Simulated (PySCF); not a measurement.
Isomers of C4H6ClF3Si.

All values: CAM-B3LYP/def2-SVPD (PySCF) at GFN2-xTB geometries, gas phase, one conformer each. Core orbitals are frozen in the response; Δα² is half the sum of the squared differences of the principal polarisabilities.

**Question.** Rank by HOMO energy, highest first.
A. `[F:1][C:2]([F:3])([F:4])[CH2:5][C@:6]1([Cl:7])[CH2:8][SiH2:9]1` with C2–C5–C6–Cl7 -73°
B. `[CH2:1]=[CH:2][CH2:3][Si@@H:4]([F:5])[C:6]([F:7])([F:8])[Cl:9]` with C1–C2–C3–Si4 112°, C2–C3–Si4–F5 65°, C3–Si4–C6–F7 68°
C. `[CH2:1]=[C:2]([SiH2:3][CH2:4][Cl:5])[C:6]([F:7])([F:8])[F:9]` with C1–C2–Si3–C4 10°, C2–Si3–C4–Cl5 -67°
D. `[F:1][C:2]([F:3])([F:4])[C@@H:5]1[CH2:6][CH2:7][Si@H:8]1[Cl:9]` with C2–C5–C6–C7 -128°, C5–C6–C7–Si8 10°, C6–C7–Si8–Cl9 -119°, C2–C5–Si8–C7 125°

**Answer.** A (-8.56 eV), B (-9.13 eV), C (-9.73 eV), D (-9.90 eV).

**Question.** Rank by HOMO–LUMO gap, lowest first.
A. `[CH2:1]=[C:2]([SiH2:3][CH2:4][Cl:5])[C:6]([F:7])([F:8])[F:9]` with C1–C2–Si3–C4 10°, C2–Si3–C4–Cl5 -67°
B. `[F:1][C:2]([F:3])([F:4])[Si@H:5]1[CH2:6][C@H:7]([Cl:8])[CH2:9]1` with C2–Si5–C6–C7 126°, Si5–C6–C7–Cl8 97°, C6–C7–C9–Si5 19°, C2–Si5–C9–C7 -126°
C. `[CH2:1]=[CH:2][CH2:3][Si@@H:4]([F:5])[C:6]([F:7])([F:8])[Cl:9]` with C1–C2–C3–Si4 112°, C2–C3–Si4–F5 65°, C3–Si4–C6–F7 68°
D. `[F:1][C:2]([F:3])([F:4])[CH2:5][C@:6]1([Cl:7])[CH2:8][SiH2:9]1` with C2–C5–C6–Cl7 -73°
E. `[F:1][C:2]([F:3])([F:4])[C@@H:5]1[CH2:6][CH2:7][Si@H:8]1[Cl:9]` with C2–C5–C6–C7 -128°, C5–C6–C7–Si8 10°, C6–C7–Si8–Cl9 -119°, C2–C5–Si8–C7 125°

**Answer.** D (8.96 eV), C (9.44 eV), A (9.64 eV), B (10.56 eV), E (10.70 eV).

All values together:

```
                      SMILES  μ (D)  HOMO (eV)  LUMO (eV)  α (Å³)  Δα (Å³)
 FC(F)(F)[C@@H]1CC[Si@@H]1Cl   3.33      -9.87       0.93   12.39     2.61
FC(F)(F)[Si@H]1C[C@@H](Cl)C1   2.71      -9.84       0.65   13.00     4.65
 FC(F)(F)[Si@H]1C[C@H](Cl)C1   1.24      -9.93       0.63   12.79     3.67
  FC(F)(F)[C@@H]1CC[Si@H]1Cl   2.62      -9.90       0.80   12.44     2.78
  FC(F)(F)C[C@]1(Cl)C[SiH2]1   3.48      -8.56       0.39   13.21     2.40
      C=C([SiH2]CCl)C(F)(F)F   2.34      -9.73      -0.09   13.07     3.36
     C=CC[Si@@H](F)C(F)(F)Cl   2.84      -9.13       0.31   13.36     6.33
```

Conformers: `[F:1][C:2]([F:3])([F:4])[C@@H:5]1[CH2:6][CH2:7][Si@@H:8]1[Cl:9]` with C2–C5–C6–C7 -106°, C5–C6–C7–Si8 -12°, C6–C7–Si8–Cl9 125°, C2–C5–Si8–C7 105°; `[F:1][C:2]([F:3])([F:4])[Si@H:5]1[CH2:6][C@@H:7]([Cl:8])[CH2:9]1` with C2–Si5–C6–C7 128°, Si5–C6–C7–Cl8 -141°, C6–C7–C9–Si5 19°, C2–Si5–C9–C7 -128°; `[F:1][C:2]([F:3])([F:4])[Si@H:5]1[CH2:6][C@H:7]([Cl:8])[CH2:9]1` with C2–Si5–C6–C7 126°, Si5–C6–C7–Cl8 97°, C6–C7–C9–Si5 19°, C2–Si5–C9–C7 -126°; `[F:1][C:2]([F:3])([F:4])[C@@H:5]1[CH2:6][CH2:7][Si@H:8]1[Cl:9]` with C2–C5–C6–C7 -128°, C5–C6–C7–Si8 10°, C6–C7–Si8–Cl9 -119°, C2–C5–Si8–C7 125°; `[F:1][C:2]([F:3])([F:4])[CH2:5][C@:6]1([Cl:7])[CH2:8][SiH2:9]1` with C2–C5–C6–Cl7 -73°; `[CH2:1]=[C:2]([SiH2:3][CH2:4][Cl:5])[C:6]([F:7])([F:8])[F:9]` with C1–C2–Si3–C4 10°, C2–Si3–C4–Cl5 -67°; `[CH2:1]=[CH:2][CH2:3][Si@@H:4]([F:5])[C:6]([F:7])([F:8])[Cl:9]` with C1–C2–C3–Si4 112°, C2–C3–Si4–F5 65°, C3–Si4–C6–F7 68°.

Time and hardware: 7 timed runs behind this (TDDFT CAM-B3LYP/def2-SVPD; inputs of 15 atoms) needed 2.2 to 2.5 min of wall time each (median 2.3 min), on one thread of Arm Neoverse N1. The hosts were shared with other jobs, which can slow a run.
